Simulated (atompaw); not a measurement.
**Before and after: PAW (atompaw) potential for americium (Am)**

* Element: Am (Z = 95)
* Generator: atompaw 4.2.0.5
* Type: PAW
* Functional: PBE
* Relativity: scalar-relativistic
* Frozen core: [Xe] 4f14 5d10
* Valence charge: 17
* Reference configuration: 5f6 6s2 6p6 6d1 7s2 7p0
* Partial waves: 6s (bound): rc 2.20 bohr; 7s (bound): rc 2.15 bohr; 6p (bound): rc 2.55 bohr; 7p (bound, empty): rc 2.90 bohr; 6d (bound): rc 2.90 bohr; 6d channel at 0.25 Ry: rc 2.90 bohr; 5f (bound): rc 2.90 bohr; 5f channel at -0.1 Ry: rc 2.90 bohr
* Local potential: bessel scheme, radius 2.45 bohr
* Core correction: smooth core density matched at 2.35 bohr
* Augmentation charge: sinc compensation charge, radius 2.55 bohr; PAW radius 2.90 bohr; waves and projectors: custom rrkj vanderbiltortho

All-electron outer shells of the reference configuration (PBE, scalar-relativistic, ld1.x):

```
shell  level (eV)  outermost node (bohr)  outermost maximum (bohr)
   5p     -237.46                   0.39                      0.67
   5d     -115.66                   0.41                      0.75
   6s      -54.03                   0.73                      1.26
   6p      -25.33                   0.83                      1.50
   5f       -5.99                   0.41                      0.95
   7s       -4.45                   1.64                      3.31
   6d       -2.10                   1.00                      2.27
   7p       -1.12                   2.09                      4.81
```

Change: all radii scaled by about 1.08 (s 2.38, p 2.76, d 3.14, f 3.14 bohr); local potential bessel scheme, radius 2.64 bohr; augmentation sinc compensation charge, radius 2.76 bohr; PAW radius 3.14 bohr; waves and projectors: custom rrkj vanderbiltortho; core correction smooth core density matched at 2.54 bohr.

Cutoffs: the cutoffs (Ry, on a coarse ladder) from which the occupation-weighted sum of valence levels, in a spherical-Bessel basis at the reference potential, stays within 10 and 1 mRy of its value at 400 Ry; they do not see the model core or the augmentation charge, which bear on the density cutoff.

Q: What does the change do?

A: The potential gets softer (18 Ry and 25 Ry → 15 Ry and 21 Ry); neither file shows a bound ghost. A larger radius leaves more room for a smooth pseudo-wave, so fewer plane waves are needed.

```tsv
quantity	base	changed
cutoff, loose	18 Ry	15 Ry
cutoff, tight	25 Ry	21 Ry
loose cutoff by channel (10 mRy a level)	s 12 Ry, p 10 Ry, d 8 Ry, f 12 Ry	s 12 Ry, p 8 Ry, d 8 Ry, f 12 Ry
bound ghosts	none	none
lowest overlap eigenvalue by channel	s 0.11, p 0.10, d 0.96, f 0.07	s 0.10, p 0.09, d 0.88, f 0.90
```

 The cutoffs see the waves, projectors and local potential, not the compensation charge or the core.

Run times: of two timed runs behind this, the shorter took 15 s of wall time and the longer 16 s, on one thread (processor not recorded).
